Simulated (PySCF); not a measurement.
# Core levels of SMILES BrC1=CCC=N1, C₄H₄BrN

Bonds (- single, = double, # triple, : aromatic): Br1-C2 1.865 Å, C2=C3 1.349 Å, C3-C4 1.491 Å, C4-C5 1.496 Å, C5=N6 1.285 Å, N6-C2 1.405 Å. C3 carries H7; C4 carries H8, H9; C5 carries H10.

[PySCF integrals, density fitting: core levels; PBE0/pcJ-1 (dyall-v2z on Br), no solvent, finite nuclei, PBE0-D3(BJ)/def2-SVP geometry]

Spinor energies are not binding energies: they lack relaxation and carry the functional's self-interaction error, while the splittings of deep shells compare well with spectra.

(1) List the spinor energies −ε of Br1 between 25 eV and 9 keV with their spin–orbit splittings (two-component X2C with spin–orbit coupling (screened-nuclear two-electron part)).

(2) What binding energies does ΔSCF with one localised hole give?

Results:

(1) 
```csv
shell,−ε (eV),splitting (eV)
2s,1754.0,
2p1/2,1577.7,47.35
2p3/2,1530.3,
3s,247.06,
3p1/2,185.36,6.94
3p3/2,178.42,
3d3/2,71.43,1.09
3d5/2,70.34,
```

(2) 
| atom | line | binding energy (eV) | −ε less binding energy (eV) | partner line (eV) |
| --- | --- | --- | --- | --- |
| Br1 | 3d5/2 | 75.98 | -5.64 | 3d3/2 77.08 |

−ε falls short of the binding energy where the functional's self-interaction lifts the orbital by more than relaxation lowers the ion. The partner line adds the orbital splitting. Absolute values are off by a few eV, shifts between compounds are better.

Timing: the PySCF run behind this (10 atoms in its input) took 37 s on one thread of AMD EPYC 9R45, with a peak memory of 1.3 GiB. The host was shared with other jobs, which can slow a run.
